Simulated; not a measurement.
SbMe2Et (C₄H₁₁Sb): single points at one geometry.

```yaml
crystal:
  periodic: [false, false, false]
  atoms:
    - {symbol: C, position_ang: [1.922159, 0.445504, -0.189442]}
    - {symbol: C, position_ang: [-0.668470, 2.299344, -0.240746]}
    - {symbol: C, position_ang: [-0.976756, -0.858947, 0.101426]}
    - {symbol: C, position_ang: [-0.534284, -2.249311, 0.538435]}
    - {symbol: Sb, position_ang: [0.160602, 0.757539, 1.059761]}
    - {symbol: H, position_ang: [2.455335, -0.462365, 0.129963]}
    - {symbol: H, position_ang: [2.605710, 1.302016, -0.090002]}
    - {symbol: H, position_ang: [1.621340, 0.340730, -1.243125]}
    - {symbol: H, position_ang: [-1.706256, 2.516987, 0.053057]}
    - {symbol: H, position_ang: [-0.649708, 1.960078, -1.287597]}
    - {symbol: H, position_ang: [-0.077871, 3.223018, -0.147759]}
    - {symbol: H, position_ang: [-0.862817, -0.720720, -0.987578]}
    - {symbol: H, position_ang: [-2.039676, -0.685273, 0.341592]}
    - {symbol: H, position_ang: [-1.121163, -3.038969, 0.038124]}
    - {symbol: H, position_ang: [0.526035, -2.435851, 0.298999]}
    - {symbol: H, position_ang: [-0.654199, -2.393769, 1.624901]}
basis:
  gaussian: {orbitals: def2-TZVP, initial_orbitals: start.molden}
hamiltonian: {xc: hse06, dispersion: d4}
scf: {omitted_lower_state_checks: [starts]}
output: {orbitals: {seedname: orbitals}}
```

The file start.molden holds the orbitals of an earlier run on this structure, at another level or in another basis.

```sh
$ dft run in.yaml --threads 4 --pin off --events-out ev --progress --plain --max-ram 4787MiB
```

It prints (some lines left out):

```
Functional definition: HSE06
1645 factors; their error is unknown
120 factors; integrals over basis functions are off by at most 3.3e-7 eV
mean field evaluation 1: about -10861.1697 eV, gradient 7.0e-1 eV
mean field evaluation 2: about -10861.1704 eV, gradient 6.5e-4 eV
mean field evaluation 4: about -10861.3031 eV, gradient 4.6e-4 eV
mean field -10861.30310394 eV, -399.1455270142 hartree, gradient 1.6e-5 eV, S^2 0.000000; 0 other end points of the search recorded, 0 dependent functions left out
reference -10861.30315354 eV, -399.1455288370 hartree; 29, 29 occupied and 211, 211 virtual orbitals, 1645 factors
Total energy: -10861.59379356 eV, -399.1562096606 hartree
Checks for a lower state left out: starts
```

Hardware: 4 threads of Arm Neoverse V2 on a shared host. Wall time 4 s, peak host memory 0.71 GiB.

First input, but with `correlation: {method: mp2}` and without the key `hamiltonian` (abridged; 3.8 s):

```
Functional definition: HF
mean field -10807.81794873 eV, -397.1799838137 hartree, gradient 3.1e-6 eV, S^2 0.000000
8 core orbitals not correlated: weight in the atoms' cores, before any rotation towards them, 1.000 or more for the frozen orbitals, at most 0.000 for the correlated occupied ones
second order -28.53088966 eV of doubles, -0.00000000 eV of singles
Total energy: -10836.34883839 eV, -398.2284746697 hartree
Checks for a lower state left out: starts
```

As the first input, with `hamiltonian: {xc: {name: BHLYP}, dispersion: d4}` (abridged; 3.8 s):

```
Functional definition: BHLYP
mean field -10862.12372002 eV, -399.1756840989 hartree, gradient 5.9e-6 eV, S^2 0.000000
Total energy: -10862.58319508 eV, -399.1925694957 hartree
Checks for a lower state left out: starts
```

First input, but with `gaussian: {orbitals: def2-SVP, initial_orbitals: start.molden}`, `correlation: {method: ccsd_t}` and without the key `hamiltonian` (abridged; 27 s):

```
Functional definition: HF
mean field -10802.83948565 eV, -396.9970286700 hartree, gradient 2.6e-6 eV, S^2 0.000000
8 core orbitals not correlated: weight in the atoms' cores, before any rotation towards them, 1.000 or more for the frozen orbitals, at most 0.000 for the correlated occupied ones
second order -19.37837437 eV of doubles, -0.00000000 eV of singles
cycle   1  -20.64809868 eV  change    -1.3e0 eV  update   9.8e-2
cycle   2  -21.23624175 eV  change   -5.9e-1 eV  update   3.0e-2
cycle   3  -21.32994152 eV  change   -9.4e-2 eV  update   1.2e-2
cycle   4  -21.33165503 eV  change   -1.7e-3 eV  update   3.5e-3
cycle   5  -21.33178556 eV  change   -1.3e-4 eV  update   1.2e-3
cycle   6  -21.33139524 eV  change    3.9e-4 eV  update   4.2e-4
cycle   7  -21.33128679 eV  change    1.1e-4 eV  update   1.2e-4
cycle   8  -21.33126019 eV  change    2.7e-5 eV  update   4.0e-5
perturbative correction -0.66504183 eV, -0.0244398364 hartree
Total energy: -10824.83578767 eV, -397.8053778595 hartree
Checks for a lower state left out: starts
```

Geometry: r2SCAN-D4/def2-SVP.

In the def2 sets Sb takes a core potential; there is no spin–orbit coupling. HSE06 is defined as in plane-wave codes, on full-range PBE exchange. Correlated methods freeze 8 core orbitals; core or outer-core shells of Sb are correlated, in sets that lack core-valence functions.
